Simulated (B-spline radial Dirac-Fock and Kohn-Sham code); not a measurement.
Ionisation of each subshell: Es⁴⁴⁺

System: Es⁴⁴⁺, configuration [Kr] 4d10 4f9; nuclear rms radius 5.8505 fm (A = 252).

Input file task.json (cfg lists n, l and occupation; rrms is the nuclear radius in fm):

```json
{"items": [{
  "Z": 99,
  "q": 44,
  "cfg": [[1, 0, 2], [2, 0, 2], [2, 1, 6], [3, 0, 2], [3, 1, 6], [3, 2, 10], [4, 0, 2], [4, 1, 6], [4, 2, 10], [4, 3, 9]],
  "A": 252,
  "rrms": 5.8505,
  "do": ["binding"]
}]}
```

Command: `python xray_run.py task.json out`

The computed values come from a B-spline atomic structure program: relaxed Dirac-Fock hole states (ΔSCF) with Breit and QED corrections and a finite nucleus. Electron correlation is not included. Energies are counted from the vacuum level.

All terms are in eV, carry their sign (relaxation lowers the binding energy) and add up to the binding energy; ⟨r⟩ is the mean radius of the orbital in the initial state.

```tsv
subshell	−ε (Koopmans)	relaxation	Breit	QED	binding energy	⟨r⟩ (bohr)
K	141284.5	-86.63	-621.86	-333.86	140242.1	0.012
L1	28803.0	-42.64	-81.26	-58.16	28620.9	0.050
L2	27887.1	-48.87	-134.27	-6.90	27697.0	0.040
L3	22328.4	-41.39	-67.64	-8.18	22211.2	0.051
M1	8824.0	-16.88	-17.48	-13.78	8775.8	0.131
M2	8407.5	-18.44	-28.71	-2.11	8358.2	0.122
M3	7079.6	-15.07	-13.90	-2.35	7048.3	0.142
M4	6440.0	-18.35	-12.78	0.80	6409.7	0.122
M5	6184.1	-17.24	-8.76	0.19	6158.3	0.128
N1	3561.7	-3.44	-5.09	-4.05	3549.1	0.277
N2	3368.2	-3.67	-8.11	-0.59	3355.8	0.273
N3	2978.7	-2.69	-3.74	-0.69	2971.6	0.305
N4	2675.2	-3.07	-3.19	0.20	2669.2	0.296
N5	2602.7	-2.76	-2.09	0.04	2597.9	0.305
N6,7	2216.2	-3.45	-0.74	0.17	2212.2	0.285
```

For the deepest level, K (1s), the Breit terms make up -0.443 % of the binding energy, QED -0.238 % and orbital relaxation -0.062 %.

Going to the tabulated ground configuration of the next ion removes an electron from N6,7 (4f), computed at 2212.2 eV. NIST lists 2130 ± 110 eV as the ionisation energy of this species (theoretical), -82.18 eV from the computed value, within the stated uncertainty.
